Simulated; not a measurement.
The numbers below are computed, except where a source is named.
All-electron atom: neutral oganesson in [Rn] 5f14 6d10 7s2 7p6 (a chosen configuration; the ground configuration is not known).

Level of theory: Dirac Kohn-Sham, PBE, spin-unpolarised, spherical densities, finite nucleus; Fermi nuclear charge, rms radius 6.14 fm (estimated from 0.836 A^(1/3) + 0.57 fm) (a radial shooting solver on a logarithmic mesh with Libxc functionals).

Energy parts (hartree):
| part | energy |
|---|---|
| total | -54842.3629 |
| kinetic | 83817.7340 |
| electron-nucleus | -156970.6915 |
| Hartree | 19096.1360 |
| exchange-correlation | -785.5413 |

Orbitals (lengths in bohr, moments of r in powers of bohr; <r^-3> diverges for s and p1/2; r(90%) holds 90 % of the orbital's charge):
| orbital | occ. | eigenvalue (hartree) | <r^-3> | <1/r> | r(90%) | small-component weight |
|---|---|---|---|---|---|---|
| 1s1/2 | 2 | -8141.926 | - | 214.9 | 0.0171 | 2.36e-01 |
| 2s1/2 | 2 | -1700.465 | - | 58.90 | 0.0590 | 5.92e-02 |
| 2p1/2 | 2 | -1668.028 | - | 60.82 | 0.0489 | 6.05e-02 |
| 2p3/2 | 4 | -1125.071 | 91140 | 30.64 | 0.0685 | 4.34e-02 |
| 3s1/2 | 2 | -461.7756 | - | 20.23 | 0.145 | 2.09e-02 |
| 3p1/2 | 2 | -443.6588 | - | 20.58 | 0.137 | 2.11e-02 |
| 3p3/2 | 4 | -311.1359 | 25450 | 12.58 | 0.172 | 1.60e-02 |
| 3d3/2 | 4 | -280.5377 | 4629 | 12.47 | 0.152 | 1.60e-02 |
| 3d5/2 | 6 | -259.6026 | 2923 | 11.44 | 0.161 | 1.50e-02 |
| 4s1/2 | 2 | -135.9150 | - | 8.507 | 0.299 | 8.25e-03 |
| 4p1/2 | 2 | -126.5131 | - | 8.520 | 0.295 | 8.24e-03 |
| 4p3/2 | 4 | -88.07724 | 7658 | 5.822 | 0.359 | 6.28e-03 |
| 4d3/2 | 4 | -73.00096 | 1377 | 5.654 | 0.354 | 6.04e-03 |
| 4d5/2 | 6 | -67.20099 | 834.4 | 5.281 | 0.370 | 5.67e-03 |
| 4f5/2 | 6 | -47.50885 | 230.9 | 5.076 | 0.350 | 5.30e-03 |
| 4f7/2 | 8 | -45.77320 | 206.6 | 4.938 | 0.357 | 5.15e-03 |
| 5s1/2 | 2 | -37.53802 | - | 3.933 | 0.574 | 3.23e-03 |
| 5p1/2 | 2 | -33.13260 | - | 3.859 | 0.583 | 3.14e-03 |
| 5p3/2 | 4 | -21.69581 | 2277 | 2.818 | 0.706 | 2.33e-03 |
| 5d3/2 | 4 | -15.16299 | 377.0 | 2.622 | 0.750 | 2.08e-03 |
| 5d5/2 | 6 | -13.61546 | 223.7 | 2.468 | 0.785 | 1.93e-03 |
| 6s1/2 | 2 | -8.01658 | - | 1.801 | 1.13 | 1.06e-03 |
| 6p1/2 | 2 | -6.28279 | - | 1.703 | 1.19 | 9.65e-04 |
| 5f5/2 | 6 | -5.77365 | 49.34 | 2.139 | 0.901 | 1.51e-03 |
| 5f7/2 | 8 | -5.41385 | 43.48 | 2.083 | 0.922 | 1.45e-03 |
| 6p3/2 | 4 | -3.54908 | 515.0 | 1.262 | 1.49 | 6.41e-04 |
| 6d3/2 | 4 | -1.43938 | 64.15 | 1.038 | 1.83 | 4.46e-04 |
| 6d5/2 | 6 | -1.18405 | 36.23 | 0.9671 | 1.96 | 3.95e-04 |
| 7s1/2 | 2 | -0.99179 | - | 0.7322 | 2.58 | 2.26e-04 |
| 7p1/2 | 2 | -0.53766 | - | 0.6270 | 3.04 | 1.66e-04 |
| 7p3/2 | 4 | -0.20190 | 51.08 | 0.4246 | 4.44 | 7.66e-05 |

The highest occupied level is 7p3/2 at -5.494 eV. The electron density at the nucleus is 6.103e+07 e/bohr^3. The density falls to 0.001 e/bohr^3 at r = 4.86 bohr.

Timing: the run behind this took 0.2 s (wall time) on one thread (processor not recorded).
